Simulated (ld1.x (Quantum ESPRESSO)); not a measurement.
**Pseudopotential generation for La: RRKJ, PBE, fully relativistic.**

The input file (ld1.x (Quantum ESPRESSO) 7.5):

```
&input
   title='La', zed=57., rel=2, dft='PBE', iswitch=3,
   config='[Xe] 4f0 5d1 6s2 6p0', rel_dist='average',
   nld=7, rlderiv=4.25, eminld=-5.0, emaxld=5.0, deld=0.02
 /
 &inputp
   pseudotype=2, tm=.false., lloc=1,
   nlcc=.false.,
   file_pseudopw='La.UPF', file_wfcaegen='ae.wfc', file_wfcncgen='nc.wfc', file_beta='beta', file_chi='chi'
 /
4
5S  1  0   2.00   0.00  2.20  2.20  0.0
5D  3  2   1.00   0.00  3.90  3.90  0.0
4F  4  3   0.00   0.00  1.05  1.05  0.0
5P  2  1   6.00   0.00  1.70  1.70  0.0
 &test
   configts(1)='4f0 5s2 5p6 5d1 6s2 6p0'
 /
```

Command:

```bash
ld1.x < La.in > La.out
```

Resulting log (shortened: banner, matrices, multipoles, cross overlaps and the repeated all-electron block are left out):

```
Program LD1 v.7.5
     --------------------------- All-electron run ----------------------------

     La
     dirac relativistic calculation

     atomic number is 57.00
     dft =PBE   lsd =0 sic =0 latt =0  beta=0.20 tr2=1.0E-14
     Exchange-correlation= PBE
                           (   1   4   3   4   0   0   0)
     mesh =1253 r(mesh) = 100.17801 a.u. xmin = -7.00 dx = 0.01250
     1 Ry =  13.60569312 eV, c = 137.03599908

     n l j   nl                  e(Ry)          e(Ha)          e(eV)
     Spin orbit split results
     1 0 0.5 1S 1( 2.00)     -2845.8504     -1422.9252    -38719.7669
     2 0 0.5 2S 1( 2.00)      -452.8446      -226.4223     -6161.2644
     2 1 0.5 2P 1( 2.00)      -427.0574      -213.5287     -5810.4120
     2 1 1.5 2P 1( 4.00)      -396.6927      -198.3463     -5397.2786
     3 0 0.5 3S 1( 2.00)       -96.8595       -48.4297     -1317.8404
     3 1 0.5 3P 1( 2.00)       -85.9931       -42.9965     -1169.9957
     3 1 1.5 3P 1( 4.00)       -80.0750       -40.0375     -1089.4752
     4 0 0.5 4S 1( 2.00)       -19.5608        -9.7804      -266.1386
     4 1 0.5 4P 1( 2.00)       -15.5631        -7.7816      -211.7469
     4 1 1.5 4P 1( 4.00)       -14.3043        -7.1522      -194.6201
     3 2 1.5 3D 1( 4.00)       -61.0522       -30.5261      -830.6571
     3 2 2.5 3D 1( 6.00)       -59.7861       -29.8931      -813.4320
     5 0 0.5 5S 1( 2.00)        -2.8574        -1.4287       -38.8770
     5 1 0.5 5P 1( 2.00)        -1.7738        -0.8869       -24.1343
     5 1 1.5 5P 1( 4.00)        -1.5895        -0.7948       -21.6269
     4 2 1.5 4D 1( 4.00)        -7.7532        -3.8766      -105.4873
     4 2 2.5 4D 1( 6.00)        -7.5346        -3.7673      -102.5141
     4 3 2.5 4F 1( 0.00)        -0.3309        -0.1654        -4.5015
     4 3 3.5 4F 1( 0.00)        -0.3106        -0.1553        -4.2259
     5 2 1.5 5D 1( 0.40)        -0.2353        -0.1177        -3.2016
     5 2 2.5 5D 1( 0.60)        -0.2215        -0.1108        -3.0138
     6 0 0.5 6S 1( 2.00)        -0.2704        -0.1352        -3.6791
     6 1 0.5 6P 1( 0.00)        -0.1082        -0.0541        -1.4724
     6 1 1.5 6P 1( 0.00)        -0.0957        -0.0478        -1.3016
     Averaged results
     1 0     1S 1( 2.00)     -2845.8504     -1422.9252    -38719.7669
     2 0     2S 1( 2.00)      -452.8446      -226.4223     -6161.2644
     2 1     2P 1( 6.00)      -406.8142      -203.4071     -5534.9897
     3 0     3S 1( 2.00)       -96.8595       -48.4297     -1317.8404
     3 1     3P 1( 6.00)       -82.0477       -41.0238     -1116.3154
     4 0     4S 1( 2.00)       -19.5608        -9.7804      -266.1386
     4 1     4P 1( 6.00)       -14.7239        -7.3620      -200.3290
     3 2     3D 1(10.00)       -60.2926       -30.1463      -820.3220
     5 0     5S 1( 2.00)        -2.8574        -1.4287       -38.8770
     5 1     5P 1( 6.00)        -1.6510        -0.8255       -22.4627
     4 2     4D 1(10.00)        -7.6221        -3.8110      -103.7034
     4 3     4F 1( 0.00)        -0.3193        -0.1596        -4.3440
     5 2     5D 1( 1.00)        -0.2270        -0.1135        -3.0889
     6 0     6S 1( 2.00)        -0.2704        -0.1352        -3.6791
     6 1     6P 1( 0.00)        -0.0999        -0.0499        -1.3586

     final scf error:  1.0E-15 reached in  24 iterations

     Etot =  -16995.022439 Ry,   -8497.511219 Ha, -231229.059917 eV

     Ekin =   18188.867978 Ry,    9094.433989 Ha,  247472.155967 eV
     Encl =  -41348.591448 Ry,  -20674.295724 Ha, -562576.246309 eV
     Eh   =    6572.473801 Ry,    3286.236901 Ha,   89423.061599 eV
     Exc  =    -407.772770 Ry,    -203.886385 Ha,   -5548.031175 eV

     normalization and overlap integrals

     s(1S/1S) =  1.000000  <r> =   0.0251  <r2> =    0.0009  r(max) =   0.0161
     s(2S/2S) =  1.000000  <r> =   0.1070  <r2> =    0.0136  r(max) =   0.0914
     s(2P/2P) =  1.000000  <r> =   0.0899  <r2> =    0.0100  r(max) =   0.0694
     s(2P/2P) =  1.000000  <r> =   0.0960  <r2> =    0.0112  r(max) =   0.0748
     s(3S/3S) =  1.000000  <r> =   0.2848  <r2> =    0.0928  r(max) =   0.2610
     s(3P/3P) =  1.000000  <r> =   0.2747  <r2> =    0.0877  r(max) =   0.2483
     s(3P/3P) =  1.000000  <r> =   0.2867  <r2> =    0.0953  r(max) =   0.2578
     s(4S/4S) =  1.000000  <r> =   0.6542  <r2> =    0.4829  r(max) =   0.6108
     s(4P/4P) =  1.000000  <r> =   0.6746  <r2> =    0.5176  r(max) =   0.6184
     s(4P/4P) =  1.000000  <r> =   0.7016  <r2> =    0.5595  r(max) =   0.6421
     s(3D/3D) =  1.000000  <r> =   0.2577  <r2> =    0.0785  r(max) =   0.2085
     s(3D/3D) =  1.000000  <r> =   0.2615  <r2> =    0.0806  r(max) =   0.2111
     s(5S/5S) =  1.000000  <r> =   1.5577  <r2> =    2.7251  r(max) =   1.4112
     s(5P/5P) =  1.000000  <r> =   1.7498  <r2> =    3.4675  r(max) =   1.5403
     s(5P/5P) =  1.000000  <r> =   1.8301  <r2> =    3.7958  r(max) =   1.5991
     s(4D/4D) =  1.000000  <r> =   0.7621  <r2> =    0.6737  r(max) =   0.6666
     s(4D/4D) =  1.000000  <r> =   0.7717  <r2> =    0.6906  r(max) =   0.6750
     s(4F/4F) =  1.000000  <r> =   1.1737  <r2> =    1.8503  r(max) =   0.7460
     s(4F/4F) =  1.000000  <r> =   1.1872  <r2> =    1.8994  r(max) =   0.7460
     s(5D/5D) =  1.000000  <r> =   2.9627  <r2> =   10.5835  r(max) =   2.1857
     s(5D/5D) =  1.000000  <r> =   3.0308  <r2> =   11.0918  r(max) =   2.2411
     s(6S/6S) =  1.000000  <r> =   4.4240  <r2> =   22.1430  r(max) =   3.8361
     s(6P/6P) =  1.000000  <r> =   5.7915  <r2> =   38.4124  r(max) =   4.8040
     s(6P/6P) =  1.000000  <r> =   6.0737  <r2> =   42.2516  r(max) =   5.0503

     ------------------------ End of All-electron run ------------------------

     --------------------- Generating NC pseudopotential ---------------------

      Generating local pot.: lloc=1, j= 0.50, matching radius rcloc =   1.7000

      Generating local pot.: lloc=1, j= 1.50, matching radius rcloc =   1.7000

     Fully relativistic calculation: |psi|^2

     Wfc 5S LC norm =  0.99980084 SC norm =  0.00019916 missing  0.00000000

     Wfc 5D LC norm =  0.99994074 SC norm =  0.00005924 missing  0.00000002

     Wfc 5D LC norm =  0.99994325 SC norm =  0.00005558 missing  0.00000117

     Wfc 4F LC norm =  0.99969306 SC norm =  0.00030694 missing  0.00000000

     Wfc 4F LC norm =  0.99969766 SC norm =  0.00030228 missing  0.00000005

      Wfc   5S  rcut= 2.186  Estimated cut-off energy=       27.83 Ry
      This function has    0 nodes for 0 < r <    2.186

      Wfc   5D  rcut= 3.884  Estimated cut-off energy=       15.60 Ry
      This function has    0 nodes for 0 < r <    3.884

      Wfc   5D  rcut= 3.884  Estimated cut-off energy=       15.58 Ry
      This function has    0 nodes for 0 < r <    3.884

      Wfc   4F  rcut= 1.059  Estimated cut-off energy=      262.05 Ry
      This function has    0 nodes for 0 < r <    1.059

      Wfc   4F  rcut= 1.059  Estimated cut-off energy=      262.00 Ry
      This function has    0 nodes for 0 < r <    1.059

     ------------------- End of pseudopotential generation -------------------

     Computing logarithmic derivative in   4.26618
     Message from routine compute phi:
     negative determinant

      ld=  -0.189600 f2ae  0.069251 faenor  0.602692

       Warning: n=3, l=1 expected 1 nodes, found 0
       Setting wfc to zero for this iteration
       (This warning will only be printed once per wavefunction)

     Computing logarithmic derivative in   4.26618
     Computing the partial wave expansion
     R is outside the sphere for l=    0 j= 0.50
       no projector for channel:   1
       no projector for channel:   1
     R is outside the sphere for l=    2 j= 1.50
     R is outside the sphere for l=    2 j= 2.50
     R is outside the sphere for l=    3 j= 2.50
     R is outside the sphere for l=    3 j= 3.50

     ---------------------- Testing the pseudopotential ----------------------

     La
     dirac relativistic calculation

     atomic number is 57.00   valence charge is 11.00
     dft =PBE   lsd =0 sic =0 latt =0  beta=0.20 tr2=1.0E-14
     mesh =1253 r(mesh) = 100.17801 xmin = -7.00 dx = 0.01250

     n l  j  nl             e AE (Ry)       e PS (Ry)    De AE-PS (Ry)
     4 3 2.5 4F   1( 0.00)       -0.33085       -0.33084       -0.00001
     4 3 3.5 4F   1( 0.00)       -0.31060       -0.31060        0.00000
     1 0 0.5 5S   1( 2.00)       -2.85740       -2.85740       -0.00000
     2 1 0.5 5P   1( 2.00)       -1.77384       -1.64772       -0.12612  !
     2 1 1.5 5P   1( 4.00)       -1.58955       -1.64772        0.05817  !
     3 2 1.5 5D   1( 0.40)       -0.23531       -0.23531       -0.00000
     3 2 2.5 5D   1( 0.60)       -0.22151       -0.22151        0.00000
     2 0 0.5 6S   1( 2.00)       -0.27041       -0.28017        0.00976  !
     3 1 0.5 6P   1( 0.00)       -0.10822       -0.10822        0.00000
     3 1 1.5 6P   1( 0.00)       -0.09567       -0.09567        0.00000

     eps = 4.0E-15  iter = 18

     Etot =  -16995.022439 Ry,   -8497.511219 Ha, -231229.059917 eV
     Etotps =   -63.129093 Ry,     -31.564547 Ha,    -858.915067 eV

     Ekin =      15.364846 Ry,       7.682423 Ha,     209.049376 eV
     Encl =    -119.048188 Ry,     -59.524094 Ha,   -1619.733113 eV
     Ehrt =      49.160198 Ry,      24.580099 Ha,     668.858565 eV
     Ecxc =      -8.180910 Ry,      -4.090455 Ha,    -111.306944 eV
     Epseu=      -0.425039 Ry,      -0.212520 Ha,      -5.782952 eV

     ---------------------- End of pseudopotential test ----------------------
```

Generation and configuration tests took about 2.6 s on one core of a shared server CPU.
